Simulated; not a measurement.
All-electron atom: Cf in [Rn] 5f(up 5.5, down 4.5) 7s2 (fractional occupations, a model configuration). Method: scalar-relativistic Kohn-Sham, BLYP, spin-polarised, spherical densities, point nucleus; computed with a radial shooting solver on a logarithmic mesh with Libxc functionals. Some entries of the table are withheld. Estimate them.

orbital  occ.  eigenvalue (hartree)  <r> (bohr)  r(max) (bohr)
1s down     1             -4992.284     0.01236       0.007183
1s up       1             -4992.284     0.01236       0.007183
2s up       1             -956.7067     0.05189        0.04360
2s down     1             -956.7065     0.05189        0.04360
2p up       3             -774.2456     0.04935        0.03806
2p down     3             -774.2454     0.04935        0.03806
3s up       1             -246.3143      0.1341         0.1240
3s down     1             -246.3097      0.1341         0.1240
3p up       3             -196.4705      0.1400         0.1286
3p down     3             -196.4656      0.1400         0.1286
3d up       5             -157.7392      0.1278         0.1055
3d down     5             -157.7353      0.1278         0.1055
4s up       1             -64.98413      0.2886         0.2754
4s down     1             -64.98110      0.2886         0.2754
4p up       3             -48.76815      0.3140         0.2978
4p down     3             -48.76564      0.3140         0.2978
4d up       5             -34.02487      0.3247         0.3003
4d down     5             -34.02208      0.3247         0.3003
4f up       7             -18.92426      0.3157         0.2576
4f down     7             -18.91978      0.3156         0.2577
5s up       1             -14.79405      0.5886         0.5628
5s down     1             -14.77971      0.5884         0.5627
5p up       3              -9.63591      0.6671         0.6296
5p down     3              -9.61750      0.6668         0.6294
5d up       5              -4.64717      0.7732         0.7038
5d down     5              -4.62571      0.7730         0.7035
6s up       1              -2.07060       1.300          1.184
6s down     1              -2.05183       1.302          1.185
6p up       3              -0.88574       1.660            (1)
6p down     3              -0.87275       1.665            (2)
5f up     5.5              -0.15016       1.201         0.8712
7s up       1              -0.14377       3.919          3.252
7s down     1              -0.14226       3.938          3.267
5f down   4.5              -0.13020       1.212         0.8712

Answer. 
(1) 6p up r(max) (bohr): 1.443
(2) 6p down r(max) (bohr): 1.446

The calculation behind this took 0.65 s on one thread (processor not recorded).
